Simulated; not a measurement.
Reaction (substitution at a C–B bond): `CB(Cl)Br` + `[CH3][GeH]([OH])[SeH]` → `C[O][GeH]([CH3])[SeH]` + `ClBBr`

Calculated with an electronic-structure code (gas phase, PBE0-D4/def2-TZVP geometries, no zero-point term in ΔE). CCSD(T)/CBS adds triple-zeta CCSD(T) − MP2 to the extrapolated MP2 energy (def2 sets, frozen cores). Functionals use def2-TZVPP. B3LYP here is the variant with VWN-RPA as its local correlation; programs differ in this. For Br, Ge, Se outer-core shells are correlated without core-valence functions, which leaves a few kJ/mol of doubt a bond. Scalar relativity is left out up to krypton. Each species was taken in one conformer, which may not be the lowest.

```tsv
level	ΔE (kJ/mol)	difference from CCSD(T)/CBS
PBE-D4	110.9	-1.4
r2SCAN-D4	115.0	2.7
PBE0-D4	113.6	1.3
B3LYP-D4	105.8	-6.5
ωB97X-V	108.0	-4.3
ωB97M-V	112.7	0.4
B2PLYP	109.5	-2.8
PBE	112.2	-0.1
r2SCAN	115.6	3.3
PBE0	115.0	2.7
B3LYP	107.7	-4.6
HF/def2-TZVPP	103.5	-8.8
MP2/def2-TZVPP	115.4	3.1
SCS-MP2/def2-TZVPP	108.3	-4.0
CCSD/def2-TZVPP	108.7	-3.6
CCSD(T)/def2-TZVPP	108.4	-3.9
HF/def2-QZVPP	103.2	-9.1
MP2/def2-QZVPP	117.6	5.3
SCS-MP2/def2-QZVPP	110.8	-1.5
HF/CBS(def2)	103.2	-9.1
MP2/CBS(def2)	119.4	7.1
CCSD/CBS(def2)	112.6	0.3
CCSD(T)/CBS	112.3	0
```

Largest T1 diagnostic among the species: 0.011.

In def2-TZVPP, CCSD(T) changes the Hartree–Fock value by +4.8 kJ/mol (the triples alone add −0.3 kJ/mol) and MP2 changes it by +11.9 kJ/mol.

CCSD(T)/CBS has its own doubt, a few kJ/mol and more with outer-core shells, so smaller differences from it don't rank the levels.

Wall-clock times of runs on species here (4 to 13 atoms): PBE-D4/def2-TZVPP single point (4 runs), 1.2 to 12 s each on 2 to 4 threads, plus one NVIDIA H100 GPU for one of the runs; PBE0-D4/def2-TZVP vibrational analysis (2 runs), 21 s to 3.1 min each on 2 threads. They ran on AMD EPYC 7R13 or Arm Neoverse V2 (where recorded). Some hosts and some GPUs were shared with other jobs. The program was a development build.
